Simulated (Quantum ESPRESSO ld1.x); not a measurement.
Numerical settings for the californium ion Cf76+, [Ar] 3d4. Calculated with ld1.x of Quantum ESPRESSO 7.5: Dirac Kohn-Sham, LDA (Slater exchange, VWN5 correlation), spin-unpolarised, spherical densities, point nucleus; open shells fill j = l - 1/2 first. With the defaults (dx = 0.008, xmin = -8.0, rmax = 100, beta = 0.2, tr2 = 1e-14) the mesh has 2149 points, the cycle takes 17 iterations, E = -26414.577165 hartree and the 3d3/2 eigenvalue is -369.252 hartree. The mesh is r = exp(xmin + i dx)/Z up to rmax; beta is the mixing and tr2 the threshold. One setting is changed at a time.

change,mesh points,iterations,change of E (mhartree),change of e(3d3/2) (mhartree)
dx = 0.005,3439,17,+0.007,0.000
dx = 0.02,861,17,-0.036,+0.001
xmin = -9,2275,17,+0.248,0.000
xmin = -4,1649,17,-3949.522,-0.565
rmax = 15,1913,17,0.000,0.000
rmax = 8,1835,17,0.000,0.000
beta = 0.8,2149,10,0.000,0.000
beta = 1,2149,6,0.000,0.000
tr2 = 1e-10,2149,12,-0.010,-0.001
tr2 = 1e-06,2149,9,-6.870,-0.170

Timing: 11 timed runs behind this took 0.56 to 0.63 s of wall time each (median 0.6 s), on one thread (processor not recorded).
